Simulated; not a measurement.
Results of a calculation; reference values are marked as such.
Species: the nickel ion Ni2+. Configuration: [Ar] 3d8 (the NIST ground configuration).

Code: a radial shooting solver on a logarithmic mesh with Libxc functionals. Model: scalar-relativistic Kohn-Sham, PBE, spin-polarised, spherical densities, point nucleus; open shells are filled with parallel spins first.

Energy parts (eV):
total: -41350.278
kinetic: 41925.491
electron-nucleus: -98741.655
Hartree: 17176.483
exchange-correlation: -1710.597

Orbitals (lengths in bohr, moments of r in powers of bohr; r(90%) holds 90 % of the orbital's charge):
orbital  occ.  eigenvalue (eV)  r(90%)       <r^4>
1s up       1        -8231.938  0.0966  0.00003983
1s down     1        -8231.942  0.0966  0.00003983
2s up       1        -1001.606   0.379    0.008738
2s down     1        -1000.497   0.379    0.008710
2p up       3        -864.3624   0.352    0.006570
2p down     3        -863.5289   0.352    0.006542
3s up       1        -131.7519    1.11      0.6512
3s down     1        -129.4757    1.11      0.6576
3p up       3         -92.0845    1.20      0.8981
3p down     3         -89.8524    1.21      0.9144
3d up       5         -29.2823    1.66       3.683
3d down     3         -27.2279    1.71       4.200

The highest occupied level is 3d down at -27.228 eV. Summed over all electrons, <r^2> = 15.86 bohr^2, which gives a Langevin (diamagnetic) susceptibility term of -12.6 x 10^-6 cm^3/mol. For comparison, the ionisation energy in NIST's Atomic Spectra Database is 35.19 eV (measured). In exact Kohn-Sham theory the highest level is minus the ionisation energy, but local and semilocal functionals leave it too shallow, through self-interaction and a potential that decays too fast; potentials with the right tail come closer. The density falls to 0.001 e/bohr^3 at r = 2.97 bohr. Spin moment in Bohr magnetons: 2.

Timing: the calculation behind this took 0.17 s of wall time on one thread (processor not recorded).
